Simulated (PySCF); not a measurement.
Level of theory: PBE-D3(BJ)/def2-TZVP // BP86-D3(BJ)/def2-SVP (PySCF). Isolated molecules, 0 K electronic values unless said otherwise. One relaxed conformer stands for a flexible species; it need not be the lowest. 

Reference species: [Ti(OCH3)4] (neutral, multiplicity 1).

| Property | Value |
|---|---|
| charge on the central atom (meta-Löwdin) | 1.27 e |
| mean distance from the central atom to its bonded neighbours | 1.801 Å |
| charge on the central atom (Mulliken) | 1.34 e |

After one change: the charge on the central atom (meta-Löwdin) decreases by 0.37 e; the mean distance from the central atom to its bonded neighbours rises by 0.476 Å; the charge on the central atom (Mulliken) drops by 0.72 e.

Problem. What was changed between the two runs? The new species is one of these.
A) [Ti(OCH3)(SH)3]
B) [Ti(SH)4]
C) [Ti(OCH3)2(SH)2]

Solution. B, [Ti(SH)4]
